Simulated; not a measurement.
Successive ionisation energies (eV) of one element, from differences of total energies of ions in their ground configurations, starting at charge 19: 460.83, 489.32, 518.20, 547.47, 675.48, 707.07. Calculated with a radial shooting solver on a logarithmic mesh with Libxc functionals: Dirac Kohn-Sham, BLYP, spin-unpolarised, spherical densities, finite nucleus; open shells fill j = l - 1/2 first; Fermi nuclear charge, rms radius 5.6995 fm. Which element is it?

Answer. Protactinium (Z = 91). The first species listed is Pa19+ in [Xe] 4f14 5d4, the last Pa24+ in [Kr] 4d10 4f14 5s2 5p5.

Time and hardware: 7 timed runs behind this took 0.13 to 3.2 s of wall time each (median 0.14 s), on one thread (processor not recorded).
